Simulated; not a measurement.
Two isomers of C4H7ClSi: A = `C#C[Si](C)(C)Cl`, B = `C=C=C([SiH3])CCl`.

Gas-phase electronic energies from the program, PBE0-D4/def2-TZVP geometries. CCSD(T)/CBS adds triple-zeta CCSD(T) − MP2 to the extrapolated MP2 energy (def2 sets, frozen cores). Functionals use def2-TZVPP. B3LYP here is the variant with VWN-RPA as its local correlation; programs differ in this. Each species was taken in one conformer, which may not be the lowest.

Which isomer does CCSD(T)/CBS put lower? Give the gap. (Estimate.)

The program gave: A, by 63.9 kcal/mol.

Give E(B) − E(A) in kcal/mol with B3LYP-D4, r2SCAN-D4, B3LYP, MP2/def2-TZVPP, ωB97M-V, B2PLYP, CCSD/def2-TZVPP. (Estimate.)

Computed: B3LYP-D4 58.0, r2SCAN-D4 60.3, B3LYP 58.1, MP2/def2-TZVPP 67.0, ωB97M-V 62.5, B2PLYP 62.0, CCSD/def2-TZVPP 63.2. None reverses the order clearly.

Largest T1 diagnostic: 0.012.

From PBE to PBE0 (25 % exact exchange), in def2-TZVPP and without D4, E(B) − E(A) moves by +3.0 kcal/mol.

Wall times of runs on species here (13 atoms): PBE0-D4/def2-TZVPP single point (2 runs), 2 to 2.3 s each; PBE0-D4/def2-TZVP relaxation (2 runs), 12 to 34 s each. They ran on one NVIDIA H100 GPU, with 2 threads of AMD EPYC 7R13. The hosts and some GPUs were shared, and the program was a development build.
